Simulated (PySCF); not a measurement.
Several orderings of computed values.

All species are isolated and taken at one optimised geometry, non-relativistic unless stated; the electronic structure was computed with PySCF and density fitting.

Dipoles, sizes and rotational constants follow the conformer. The torsions of the flexible species, by atom-mapped SMILES:
- `[CH3:1][CH2:2][CH2:3][NH:4][SiH2:5][SiH3:6]`: C1–C2–C3–N4 178°, C2–C3–N4–Si5 -143°, C3–N4–Si5–Si6 50°
- `[F:1][CH2:2][C@@H:3]1[O:4][C@@H:5]1[F:6]`: F1–C2–C3–O4 178°
- `[CH3:1][O:2][Si@@H:3]([SH:4])[CH2:5][CH:6]=[O:7]`: C1–O2–Si3–S4 50°, O2–Si3–C5–C6 176°, Si3–C5–C6–O7 10°, H–S4–Si3–O2 170°
- `[CH3:1][O:2]/[CH:3]=[P:4]\[n:5]1[cH:6][cH:7][cH:8][cH:9]1`: C1–O2–C3–P4 176°, C3–P4–N5–C6 19°
- `[NH2:1][CH2:2][SiH2:3][CH2:4][CH2:5][SiH3:6]`: N1–C2–Si3–C4 56°, C2–Si3–C4–C5 59°, Si3–C4–C5–Si6 180°, H–N1–C2–Si3 59°, H–N1–C2–Si3 -59°
- `[CH3:1][CH2:2][C@H:3]([C:4]#[N:5])[CH:6]([F:7])[F:8]`: C1–C2–C3–C4 -66°, C2–C3–C6–F7 51°
- `[F:1]/[CH:2]=[CH:3]/[O:4][CH2:5][F:6]`: C2–C3–O4–C5 0°, C3–O4–C5–F6 180°

The conformers of `FCC1=C(F)CNC1` and `N#C[C@H]1CCCC[SiH2]1` aren't listed.

Task: Rank by electronic spatial extent ⟨r²⟩ about the centre of nuclear charge, lowest first (PBE0/def2-SVPD at GFN2-xTB geometries).
A. `FC[C@@H]1O[C@@H]1F`
B. `CO[Si@@H](S)CC=O`
C. `CCCN[SiH2][SiH3]`
D. `CO/C=P\N1C=CC=C1`

Result: A (561 bohr²), B (1274 bohr²), C (1469 bohr²), D (1600 bohr²).

Task: Rank by HOMO–LUMO gap, lowest first (PBE0/def2-SVPD at GFN2-xTB geometries).
A. `CO/C=P\n1cccc1`
B. `CCCN[SiH2][SiH3]`
C. `CO[Si@@H](S)CC=O`
D. `NC[SiH2]CC[SiH3]`
E. `CC[C@H](C#N)C(F)F`
F. `FCC1=C(F)CNC1`

Result: A (4.94 eV), C (6.14 eV), B (6.47 eV), D (6.66 eV), F (6.99 eV), E (9.82 eV).

Task: Rank by HOMO energy, highest first (PBE0/def2-SVPD at GFN2-xTB geometries).
A. `[SiH3]CC[SiH2]CN`
B. `N#C[C@H]1CCCC[SiH2]1`
C. `FCC1=C(F)CNC1`
D. `FC[C@@H]1O[C@@H]1F`
E. `CO/C=P\n1cccc1`
F. `CC[C@H](C#N)C(F)F`
G. `CCCN[SiH2][SiH3]`
H. `CO[Si@@H](S)CC=O`

Result: E (-6.13 eV), A (-6.53 eV), G (-6.64 eV), C (-6.93 eV), H (-7.24 eV), B (-8.17 eV), D (-8.92 eV), F (-9.64 eV).

Task: By how much do the two ends of that ranking differ?

Result: By 3.51 eV, between `CO/C=P\n1cccc1` and `CC[C@H](C#N)C(F)F`.

Task: Rank by lowest singlet excitation, lowest first (TDDFT PBE0/def2-SVPD at GFN2-xTB geometries).
A. `N#C[C@H]1CCCC[SiH2]1`
B. `P(/n1cccc1)=C/OC`
C. `NC[SiH2]CC[SiH3]`
D. `CCCN[SiH2][SiH3]`
E. `CC[C@H](C#N)C(F)F`
F. `CO[Si@@H](S)CC=O`

Result: B (3.99 eV), F (4.38 eV), D (5.14 eV), C (5.52 eV), A (7.20 eV), E (7.83 eV).

Task: Rank by dipole moment, highest first (PBE0/def2-SVPD at GFN2-xTB geometries).
A. `CO/C=P\n1cccc1`
B. `NC[SiH2]CC[SiH3]`
C. `CC[C@H](C#N)C(F)F`
D. `FC[C@@H]1O[C@@H]1F`
E. `CO[Si@@H](S)CC=O`
F. `CCCN[SiH2][SiH3]`

Result: A (3.26 D), C (2.88 D), E (2.61 D), F (1.31 D), D (1.15 D), B (0.78 D).

Task: Rank by smallest rotational constant, lowest first (GFN2-xTB).
A. `C#C[P@@]1(=O)C=C1[SiH3]`
B. `N#CC1=CP=C(Cl)C=P1`
C. `F/C=C/OCF`
D. `c1n(ccc1)/P=C\OC`

Result: B (0.493 GHz), D (0.698 GHz), A (0.949 GHz), C (1.340 GHz).

Task: By how much do the two ends of that ranking differ?

Result: By 0.847 GHz, between `F/C=C/OCF` and `N#Cc1cpc(Cl)cp1`.

Timing: 11 timed runs behind this (inputs of 10 to 19 atoms) took 17 to 81 s of wall time each (median 46 s), on one thread of various Arm Neoverse and Intel Xeon processors (where recorded). Some hosts were shared with other jobs, which can slow a run.
